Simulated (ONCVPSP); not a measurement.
What one change does to a pseudopotential (astatine, ONCV)

ONCVPSP 4.0.1 input, shortened (lines: element, Z, core and valence counts, functional; n l f; lmax; l rc ep ncon nbas qcut; lloc lpopt rc5 dvloc0; l nproj debl; icmod fcfact rcfact), PBEsol, scalar-relativistic:

```
  At 85.00   10    5  -116133      upf
    1    0    2.00
    2    0    2.00
    2    1    6.00
    3    0    2.00
    3    1    6.00
    3    2   10.00
    4    0    2.00
    4    1    6.00
    4    2   10.00
    4    3   14.00
    5    0    2.00
    5    1    6.00
    5    2   10.00
    6    0    2.00
    6    1    5.00
    2
    0    1.45    0.00    4    7   10.80
    1    1.70    0.00    4    9    7.10
    2    1.45    0.00    4    9   12.70
    2    5    1.45    0.00
    0    2    1.00
    1    2    0.90
    2    0    3.20
    0    0.00    0.00
```

Change: d: ncon 5, nbas 10.

Cutoffs: the cutoffs (Ha) at which the residual kinetic energy of the hardest occupied pseudo-wave falls to 1 and 0.1 mHa per electron; they do not see the model core or the augmentation charge, which bear on the density cutoff. Errors are all-electron minus pseudo energies relative to the spin-unpolarised reference configuration.

Task: What does the change do?

Result: The potential gets harder (38 Ha and 45 Ha → 43 Ha and 57 Ha); the errors of the 4 common tests hardly move; neither file shows a bound ghost.

```tsv
quantity	base	changed
cutoff, loose	38 Ha	43 Ha
cutoff, tight	45 Ha	57 Ha
loose cutoff by channel	s 38 Ha, p 20 Ha, d 30 Ha	s 38 Ha, p 20 Ha, d 43 Ha
bound ghosts	none	none
GHOST(+) flags under 300 eV	none	none
error for 5s2 5p6 5d10 6s2 6p4, meV [ΔE 10.52 eV]	-4.9	-5.0
error for 5s2 5p6 5d10 6s2 6p3, meV [ΔE 29.28 eV]	-15	-15
error for 5s2 5p6 5d10 6s2 6p2, meV [ΔE 56.97 eV]	-30	-32
error for 5s2 5p6 5d9 6s2 6p6, meV [ΔE 34.71 eV]	-11	-11
s: phases at 1.47 bohr within 0.05 rad from the reference energy up to (Ha; the scan ends near 5)	to the end of the scan	to the end of the scan
p: phases at 1.72 bohr within 0.05 rad from the reference energy up to (Ha; the scan ends near 5)	to the end of the scan	to the end of the scan
d: phases at 1.47 bohr within 0.05 rad from the reference energy up to (Ha; the scan ends near 5)	2.6	3.1
```

Time and hardware: of two timed runs behind this, the shorter took 4.1 s of wall time and the longer 4.3 s, on one thread (processor not recorded).
